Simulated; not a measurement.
A set of 12 reactions (ligand exchange), with CCSD(T)/CBS values in kJ/mol:

```
                                                                    reaction      ΔE
                    `C[SiH2]C(F)(F)F` + `C[SeH]` → `C[SiH2][Se]C` + `FC(F)F`   -92.1
              `[F][GeH]([Cl])[GeH3]` + CH₃NH₂ → `C[NH][GeH]([F])[Cl]` + GeH₄     4.4
                                   `CNBN` + `O[SiH3]` → `NBO[SiH3]` + CH₃NH₂   -24.6
                                     `FC[SiH2]CI` + H–F → `FC[SiH2]F` + `CI`  -124.2
                      `CO[C](=N)[SnH3]` + `C#CN` → `C#C[NH][SnH3]` + `COC=N`   -43.0
                `SB[O][AlH][Cl]` + `O[SiH3]` → `[SiH3]OBS` + `[OH][AlH][Cl]`     3.3
  `O[SiH2]CC[SiH3]` + `[NH2][GaH][OH]` → `[NH2][GaH][O][SiH2]O` + `CC[SiH3]`  -140.9
`[F][GeH]([Cl])[GeH3]` + `CN[SiH3]` → `C[N]([SiH3])[GeH3]` + `[F][GeH2][Cl]`    22.7
                         `C=CN(C)[SiH2]Cl` + `C=N` → `C=N[SiH2]Cl` + `C=CNC`    24.8
                                  `C[B](Cl)[GeH3]` + HBr → `CB(Cl)Br` + GeH₄   -87.8
                   `NC(=O)[SiH3]` + `OC[SiH2]O` → `OC[SiH2]O[SiH3]` + `NC=O`  -127.1
                          `CC(C)(C)O[Si]O` + CH₃SH → `CS[Si]O` + `CC(C)(C)O`    39.1
```

Gas-phase electronic energies from the program, PBE0-D4/def2-TZVP geometries. CCSD(T)/CBS is the MP2 limit (def2-TZVPP, def2-QZVPP) plus CCSD(T) − MP2 in def2-TZVPP, frozen cores. This one scheme is used for every species. DFT in def2-TZVPP. B3LYP here is the variant with VWN-RPA as its local correlation; programs differ in this. Elements past krypton have def2 core potentials. For Br, Ga, Ge, I, Se, Sn outer-core shells are correlated without core-valence functions, which leaves a few kJ/mol of doubt a bond. Scalar relativity is left out up to krypton. One conformer a species, not always the lowest.

**Question.** Give the mean, mean absolute and largest difference (level minus CCSD(T)/CBS, kJ/mol) for: r2SCAN-D4, PBE0-D4, ωB97X-V, ωB97M-V, r2SCAN, B3LYP, MP2/def2-TZVPP, SCS-MP2/def2-TZVPP, CCSD(T)/def2-TZVPP, HF/def2-QZVPP, MP2/def2-QZVPP, SCS-MP2/def2-QZVPP, HF/CBS(def2), CCSD/CBS(def2). (An estimate is asked.)

**Answer.** Computed: 
| level | mean | mean absolute | largest |
| --- | --- | --- | --- |
| r2SCAN-D4 | -0.2 | 4.4 | -9.3 |
| PBE0-D4 | 2.5 | 5.4 | 11.5 |
| ωB97X-V | -0.1 | 2.8 | 8.9 |
| ωB97M-V | 0.6 | 3.1 | 8.5 |
| r2SCAN | -0.5 | 5.2 | -11.7 |
| B3LYP | -0.7 | 7.4 | -23.5 |
| MP2/def2-TZVPP | -2.9 | 4.1 | -8.5 |
| SCS-MP2/def2-TZVPP | -4.1 | 5.4 | -9.9 |
| CCSD(T)/def2-TZVPP | -0.7 | 2.3 | -4.6 |
| HF/def2-QZVPP | -12.1 | 15.3 | -40.5 |
| MP2/def2-QZVPP | -2.7 | 3.5 | -8.9 |
| SCS-MP2/def2-QZVPP | -4.0 | 4.9 | -9.0 |
| HF/CBS(def2) | -12.1 | 15.4 | -40.8 |
| CCSD/CBS(def2) | -1.0 | 2.1 | -5.3 |

The largest T1 diagnostic in the set is 0.016, for `NC(=O)[SiH3]` (customary mark 0.02).

CCSD(T)/CBS is a level of theory with its own doubt, and the functionals carry their triple-zeta basis error, so these figures describe this set and don't rank the functionals.

Wall times of runs on species here (2 to 17 atoms): PBE0-D4/def2-TZVPP single point (44 runs), 0.15 to 20 s each on 2 to 4 threads, plus one NVIDIA H100 GPU for 2 of the runs; B97M-V/def2-TZVPP single point (39 runs), 0.45 to 23 s each on 2 to 4 threads, plus one NVIDIA H100 GPU for 2 of the runs; wB97M-V/def2-TZVPP single point (44 runs), 0.55 to 39 s each on 2 to 4 threads, plus one NVIDIA H100 GPU for 2 of the runs; MP2/def2-QZVPP single point (32 runs), 3.6 to 84 s each on 2 to 4 threads, plus one NVIDIA H100 GPU for 5 of the runs; PBE0-D4/def2-TZVP relaxation (44 runs), 0.76 s to 3.1 min each on 2 to 4 threads, plus one NVIDIA H100 GPU for 5 of the runs; PBE0-D4/def2-TZVP vibrational analysis (37 runs), 1.2 s to 9.5 min each on 2 to 4 threads, plus one NVIDIA H100 GPU for 3 of the runs. They ran on various AMD EPYC, Arm Neoverse and Intel Xeon processors (where recorded). Some hosts and some GPUs were shared, and the program was a development build.
